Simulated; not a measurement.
One start relaxed at several levels (unnamed code in def2-TZVP; the program runs unrestricted): [disiloxane]+, multiplicity 2.

```xyz
9

Si     1.5721    -0.2891     0.0455
O     -0.0023    -0.1259    -0.2052
Si    -1.5527     0.2937    -0.0845
H      2.1322    -0.9523    -1.1107
H      2.1492     0.9915     0.3026
H      1.6600    -1.1581     1.2491
H     -2.1233    -0.4417     1.0476
H     -2.2020    -0.1043    -1.3634
H     -1.6334     1.7862     0.1191
```
Charge +1, spin multiplicity 2.

Bonds are judged by distance (1.2 times the sum of covalent radii, 1.32 for bridging hydrogen, 1.5 where pieces are held stiffly; atoms across a flat four-ring of two O, N, S or halogen bridges, and doubly bridged s-block atoms, are not joined).

The multiplicity alone is fixed; the levels may sit in different spatial states.

```tsv
level	first stationary point	lowering from it (kcal/mol)	final structure	point group	O–Si bonds (Å)	Si–H bonds (Å)	lowest mode (cm⁻¹)	rough cost (core-s, shared machine)
PBE	minimum	0.0	same bonds	C2v	1.669	1.480 to 1.518	32	200
r2SCAN	minimum	0.0	same bonds	C2	1.654 to 1.655	1.473 to 1.526	56	700
B3LYP (VWN5)	minimum	0.0	same bonds	C2	1.667	1.471 to 1.522	37	500
PBE0	minimum	0.0	same bonds	C2	1.664	1.475 to 1.525	53	600
```

No other multiplicity that converged ends lower.
PBE: At the end point <S²> = 0.75.
r2SCAN, B3LYP (VWN5), PBE0: At the end point <S²> = 0.76.
